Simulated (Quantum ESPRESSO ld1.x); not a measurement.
Rn+, 85 electrons, occupied as [Xe] 4f14 5d9 6s2 6p5 6d1 (not the ground configuration). Method: Dirac Kohn-Sham, Slater X-alpha with alpha = 1, spin-unpolarised, spherical densities, point nucleus; open shells are shared between the two j in proportion to 2j + 1; computed with ld1.x of Quantum ESPRESSO 7.5.

Spin-orbit splittings of the eigenvalues, e(l+1/2) - e(l-1/2), with zeta = 2 splitting/(2l+1) and mean radii in bohr:

shell	occ.	splitting (eV)	zeta (eV)	<r> j=l-1/2	<r> j=l+1/2
2p	6	2780	1853	0.05083	0.06026
3p	6	631.1	420.7	0.1525	0.1695
3d	10	132.8	53.12	0.1466	0.1518
4p	6	159.7	106.5	0.3536	0.3885
4d	10	30.02	12.01	0.3883	0.3991
4f	14	7.393	2.112	0.3971	0.4027
5p	6	34.52	23.01	0.7960	0.8763
5d	9	4.919	1.968	1.014	1.044
6p	5	5.185	3.457	1.963	2.196
6d	1	0.3650	0.1460	3.349	3.470

Timing: the calculation behind this took 0.9 s of wall time on one thread (processor not recorded).
